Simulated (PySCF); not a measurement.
Input of a run (PBE0-D3(BJ)/def2-SVP geometry optimisation, gas phase (PySCF 2.14.0)), started from GFN2-xTB:
```
{"job": {"xc": "PBE0", "basis": "def2-SVP", "d3": "d3bj", "grid": 1, "kind": "geom"}, "charge": 0, "multiplicity": 1}
O      2.253174    -1.820493     1.061876
C      2.048885    -0.752206     0.544665
C      0.777946    -0.310526    -0.027363
C     -0.410841    -1.251804     0.002289
C     -1.643867    -0.347562    -0.119111
C     -1.225751     1.004225     0.475002
C      0.262468     1.100592     0.230181
C      0.781658     0.743546    -1.114715
H      2.854612     0.009326     0.471453
H     -0.365701    -1.992428    -0.796339
H     -0.402699    -1.784935     0.954369
H     -1.917531    -0.225062    -1.167424
H     -2.505242    -0.767029     0.398275
H     -1.409899     1.022722     1.550633
H     -1.771686     1.833056     0.022773
H      0.828035     1.787345     0.843747
H      1.741464     1.144453    -1.405944
H      0.096214     0.613096    -1.936025
```

Output (energies in Eh, forces in Eh/bohr):
```
step   0  E = -347.32094378  max force = 0.011789
step   1  E = -347.32243830  max force = 0.002135
step   2  E = -347.32243679  max force = 0.002088
step   3  E = -347.32246174  max force = 0.000624
step   4  E = -347.32246858  max force = 0.000133
optimisation converged
```

Problem. Summarise the run.

Solution. The energy falls by 0.041 eV over 5 energy and gradient evaluations, the largest force component goes from 0.0118 to 1.3e-04 Eh/bohr, and the atoms move by 0.031 Å rms after alignment. The bond that changes most is C8–H18 (three-membered-ring carbon to methylene hydrogen), which lengthens by 0.016 Å. Bonds longer at the end by more than 0.005 Å: 12 of 19; shorter: 0. The energy rose by more than 1e-6 Eh at step 2. The first step brought 98 % of the lowering.

Problem. What are the final bond lengths?

Solution. O1=C2 1.204 Å, C2–C3 1.474 Å, C3–C4 1.513 Å, C4–C5 1.534 Å, C5–C6 1.535 Å, C6–C7 1.515 Å, C7–C8 1.484 Å, C3–C7 1.531 Å, C3–C8 1.512 Å, C2–H9 1.124 Å, C4–H10 1.101 Å, C4–H11 1.101 Å, C5–H12 1.101 Å, C5–H13 1.100 Å, C6–H14 1.102 Å, C6–H15 1.102 Å, C7–H16 1.094 Å, C8–H17 1.094 Å, C8–H18 1.094 Å. Numbering counts from 1 in the input's order; the species is `O=C[C@@]12CCC[C@@H]1C2`.

The run used 162 basis functions and 35 SCF cycles in all.

Whether it is a minimum is left open (no frequencies). One conformer, not necessarily the lowest.

Cost: a run of the PBE0-D3(BJ)/def2-SVP geometry optimisation behind this (18 atoms in its input) needed 36 s of wall time on one thread of Arm Neoverse V2, with a peak memory of 0.7 GiB. The host was shared, so the time is rough.
